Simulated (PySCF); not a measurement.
## At⁺: excitation energy

At⁺ [Xe] 4f14 5d10 6s2 6p4 (3P) → At⁺ [Xe] 4f14 5d10 6s1 6p4 7s1 (5P), as a difference of total energies. Computed with PySCF 2.14 in aug-cc-pVQZ-PP with ECP60MDF (7s7p5d3f2g, 92 functions), with scalar relativity through the core potential. Correlated levels: valence: 5s2 5p6 5d10 frozen. The calculations carry no spin-orbit coupling.

```csv
method,excitation energy (cm⁻¹)
UHF,173230
MP2 (valence),172230
SCS-MP2 (valence),173390
CCSD (valence),169700
CCSD(T) (valence),166920
```

Spin-orbit coupling is strong in these open shells (close to jj coupling). The scalar numbers leave it out and a first-order estimate fails, so it can dominate the gap to the real levels.

The upper state lies above the first ionisation limit, where it may autoionise and the basis confines it. A Rydberg-like electron needs more diffuse functions than a valence basis has.

The promoted electron is Rydberg-like, and one or two diffuse shells describe it only roughly, which tends to raise the upper state.

The coupled-cluster amplitudes are large for the upper state (T1 above 0.03 or a double amplitude above 0.15), so a single reference is strained.
